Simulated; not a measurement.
The numbers are results of frozen-core CCSD(T)/cc-pVDZ // B3LYP-D3(BJ)/def2-TZVP, not measurements. The molecule is linear HCCS⁺, run as a closed-shell singlet on a restricted reference. This is not its ground state, which is a triplet with two electrons in a degenerate pair of π orbitals.

Input:
```yaml
crystal:
  periodic: [false, false, false]
  atoms:
    - { symbol: C, position_ang: [-0.744156, 0.005028, -0.08713] }
    - { symbol: C, position_ang: [0.502257, -0.003204, 0.0583] }
    - { symbol: S, position_ang: [2.054533, -0.012631, 0.235958] }
    - { symbol: H, position_ang: [-1.812635, 0.010808, -0.207129] }
basis:
  gaussian: { orbitals: cc-pVDZ }
correlation:
  method: ccsd_t
total_charge: 1
```

Output:

```
WARN dft: RAYON_NUM_THREADS=2 ignored (pool sized by the plan → 2); use --threads N
Functional definition: HF
504 factors; integrals over basis functions are off by at most 1.3e-3 eV
mean field evaluation 1: about -12880.0132 eV, gradient 2.5e1 eV
mean field evaluation 2: about -12880.0200 eV, gradient 2.5e1 eV
mean field evaluation 4: about -12882.0027 eV, gradient 3.2e0 eV
mean field evaluation 8: about -12882.0680 eV, gradient 1.5e-1 eV
mean field evaluation 16: about -12882.0683 eV, gradient 4.6e-4 eV
mean field evaluation 32: about -12882.0735 eV, gradient 1.4e-2 eV
mean field evaluation 64: about -12882.0683 eV, gradient 7.9e-3 eV
mean field evaluation 96: about -12882.0724 eV, gradient 2.9e-2 eV
mean field evaluation 128: about -12882.0682 eV, gradient 2.2e-3 eV
mean field evaluation 160: about -12882.0683 eV, gradient 7.2e-2 eV
mean field evaluation 192: about -12882.0682 eV, gradient 4.3e-4 eV
mean field -12882.06826946 eV, -473.4072771230 hartree, gradient 9.9e-11 eV, S^2 0.000000; 7 other end points of the search recorded, 0 dependent functions left out; unrestricted orbitals would lower it
mean field evaluation 224: about -12882.0683 eV, gradient 3.0e-4 eV
mean field evaluation 256: about -12882.2826 eV, gradient 2.0e-1 eV
mean field evaluation 288: about -12882.9927 eV, gradient 2.0e0 eV
mean field evaluation 320: about -12883.2466 eV, gradient 2.0e0 eV
determinant -12882.06826946 eV, -473.4072771230 hartree, with singles and doubles -12892.42110181 eV, -473.7877366947 hartree
unrestricted determinant -12883.30284968 eV, -473.4526471096 hartree, S^2 1.1750
7 core orbitals not correlated
reference -12882.06826946 eV, -473.4072771230 hartree; 7, 7 occupied and 37, 37 virtual orbitals, 504 factors
second order -9.55618889 eV of doubles, -0.00000000 eV of singles
cycle   1  -10.35466919 eV  change   -1.8e-3 eV  update   3.8e-3
cycle   2  -10.35590309 eV  change   -1.2e-3 eV  update   3.1e-3
cycle   3  -10.35567179 eV  change    2.3e-4 eV  update   1.4e-3
cycle   4  -10.35694894 eV  change   -1.3e-3 eV  update   6.2e-4
cycle   5  -10.35800528 eV  change   -1.1e-3 eV  update   1.9e-4
cycle   6  -10.35818138 eV  change   -1.8e-4 eV  update   8.3e-5
cycle   7  -10.35813945 eV  change    4.2e-5 eV  update   4.2e-5
cycle   8  -10.35809436 eV  change    4.5e-5 eV  update   1.8e-5
cycle   9  -10.35809725 eV  change   -2.9e-6 eV  update   6.9e-6
perturbative correction -0.56136166 eV, -0.0206296605 hartree
Total energy: -12892.98772836 eV, -473.8085598365 hartree
```
